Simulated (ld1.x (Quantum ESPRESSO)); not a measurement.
The numbers below are computed, except where a source is named.
## Pseudopotentials across the periodic table

Generated with ld1.x 7.5 (TM, RRKJ, ultrasoft, PAW), atompaw 4.2 or ONCVPSP 4.0.1. The cutoff is in Ry: for ld1.x and atompaw files where the sum of valence levels is converged to 10 mRy in a Bessel basis, for ONCV files where the hardest occupied wave has 1 mHa per electron of residual kinetic energy. The error is the largest all-electron minus pseudo excitation energy over each file’s own four to seven test configurations (ionisations up to +4, promotions, holes and added fractions of an electron), all of which were solved. The labels leave out finer settings (local radius, basis sizes, second energies), which also bear on the numbers. Spin-polarised tests are not counted. The rows are a selection from randomly drawn settings: files with unsolved tests, undetermined cutoffs or missed reference levels are left out.

A true bound ghost makes a file unfit for plane-wave use even where its test errors are small: the radial tests pick states by their node count and pass the ghost by.

```csv
element,potential,cutoff (Ry),largest error (meV),bound ghosts
N,"RRKJ, PBEsol, scalar-relativistic, rc 0.86/1.80/1.95 (spd), local s, core correction yes, reference 2s1 2p4",50,+2706,none
Sb,"ultrasoft, Wu–Cohen, scalar-relativistic, rc 2.30/2.60 (sp), local smoothed, core correction yes, reference 5s1.75 5p3.25",6,-134,none
Hg,"TM, LDA (PZ), scalar-relativistic, rc 2.05/2.15/1.70 (spd), local d, core correction yes, reference 5d10 6s2 6p0",50,-67,"s, p"
At,"TM, LDA (PZ), scalar-relativistic, rc 1.65/1.80 (sp), local s, core correction yes, reference 6s1 6p6",40,-185,none
Ra,"TM, LDA (PZ), fully relativistic, rc 3.10/4.20/3.95 (spd), local s, core correction yes, reference 6d0 7s2 7p0",8,-46,none
```

**Question.** Fill in the row for Nb: ultrasoft, PBE, scalar-relativistic, rc 3.25/3.15/2.60/2.80 (spdf), local smoothed, core correction yes, reference 4d4 5s1 5p0.

**Answer.** cutoff 15 Ry, largest error -240 meV, bound ghosts: none.

**Question.** Fill in the row for Bi: TM, BP86, scalar-relativistic, rc 1.95/1.95/1.70 (spd), local s, core correction yes, reference 6s2 6p2.

**Answer.** cutoff 30 Ry, largest error -172 meV, bound ghosts: d.

Time and hardware: 7 timed runs behind this took 0.66 to 2.6 s of wall time each (median 1.6 s), on one thread (processor not recorded).
